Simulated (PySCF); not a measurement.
1,2-dichlorocyclobutene (C₄H₄Cl₂), SMILES ClC1=C(Cl)CC1.

Geometry optimised at B3LYP-D3(BJ)/def2-SVP.

Two levels are set side by side: PBE/def2-TZVP (PySCF) and PBE0/def2-TZVP (PySCF). Same geometry, gas phase. Differences are taken from unrounded values.

```
quantity                       PBE
---------------------------  -----
orbital gap (eV)              4.73
highest occupied level (eV)  -5.82
lowest empty level (eV)      -1.09
dipole moment (D)             2.03
mean polarisability (bohr³)   72.8
```

**Question.** These are the PBE values. What does PBE0 give? (An estimate is asked for; the answer gives what the named calculation found.)

**Answer.** 
```csv
quantity,PBE0,PBE minus PBE0
orbital gap (eV),6.82,-2.09
highest occupied level (eV),-6.96,1.14
lowest empty level (eV),-0.14,-0.95
dipole moment (D),2.13,-0.11
mean polarisability (bohr³),70.6,2.2
```

Without exact exchange PBE keeps part of each electron's self-repulsion, which lifts occupied levels and narrows the gap. PBE's more diffuse valence density responds more strongly to a field. Differences between two approximate levels are no errors against the true value.

Rough cost on one machine, each run with all the roots and properties that it gave: PBE0 against PBE within a factor of 2.
